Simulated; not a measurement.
The numbers below are computed, except where a source is named.
Species: Pa3+. Configuration: [Rn] 5f2.

Level of theory: scalar-relativistic Kohn-Sham, PBEsol, spin-polarised, spherical densities, point nucleus; open shells are filled with parallel spins first (spin-orbit coupling, left out, can overturn this in heavy ions) (a radial shooting solver on a logarithmic mesh with Libxc functionals).

Energy parts (Ry):
| part | energy |
|---|---|
| total | -54395.8046 |
| kinetic | 63761.4902 |
| electron-nucleus | -137391.4514 |
| Hartree | 20145.0889 |
| exchange-correlation | -910.9322 |

Orbitals (lengths in bohr, moments of r in powers of bohr; <r^-3> diverges for s and p1/2; r(max) is where P^2 peaks):
orbital  occ.  eigenvalue (Ry)    r(max)  <r^-3>
1s up       1        -8308.323  0.008276       -
1s down     1        -8308.323  0.008276       -
2s up       1        -1548.283   0.04909       -
2s down     1        -1548.283   0.04909       -
2p up       3        -1290.667   0.04185   45370
2p down     3        -1290.666   0.04185   45370
3s up       1        -390.6060    0.1389       -
3s down     1        -390.5944    0.1389       -
3p up       3        -318.9323    0.1415   10960
3p down     3        -318.9203    0.1415   10960
3d up       5        -255.8822    0.1156    1229
3d down     5        -255.8729    0.1155    1229
4s up       1        -99.97554    0.3095       -
4s down     1        -99.96741    0.3095       -
4p up       3        -76.56341    0.3305    2863
4p down     3        -76.55642    0.3305    2863
4d up       5        -52.70801    0.3337   291.8
4d down     5        -52.70047    0.3338   291.8
4f up       7        -27.28611    0.2907   64.74
4f down     7        -27.27453    0.2907   64.74
5s up       1        -23.30775    0.6460       -
5s down     1        -23.26751    0.6457       -
5p up       3        -16.12772    0.7181   665.5
5p down     3        -16.07294    0.7176   667.9
5d up       5         -8.50966    0.8159   54.57
5d down     5         -8.43763    0.8147   54.88
5f up       2         -1.82191     1.109   5.012
5f down     0         -1.74204     1.107   4.967
6s up       1         -5.03373     1.381       -
6s down     1         -4.94931     1.382       -
6p up       3         -3.28722     1.643   111.9
6p down     3         -3.21778     1.647   110.0
6d up       0         -1.62673     2.237   5.946
6d down     0         -1.58386     2.254   5.723
7s up       0         -1.57659     3.097       -
7s down     0         -1.54713     3.121       -
7p up       0         -1.15334     3.838   22.64

The highest occupied level is 5f up at -24.788 eV. For comparison, the ionisation energy in NIST's Atomic Spectra Database is 30.9 eV (semi-empirical). In exact Kohn-Sham theory the highest level is minus the ionisation energy, but local and semilocal functionals leave it too shallow, through self-interaction and a potential that decays too fast; potentials with the right tail come closer. Summed over all electrons, <r^2> = 52.20 bohr^2, which gives a Langevin (diamagnetic) susceptibility term of -41.3 x 10^-6 cm^3/mol. The density falls to 0.001 e/bohr^3 at r = 3.63 bohr. Spin moment in Bohr magnetons: 2.

Cost: the calculation behind this needed 0.52 s of wall time on one thread (processor not recorded).
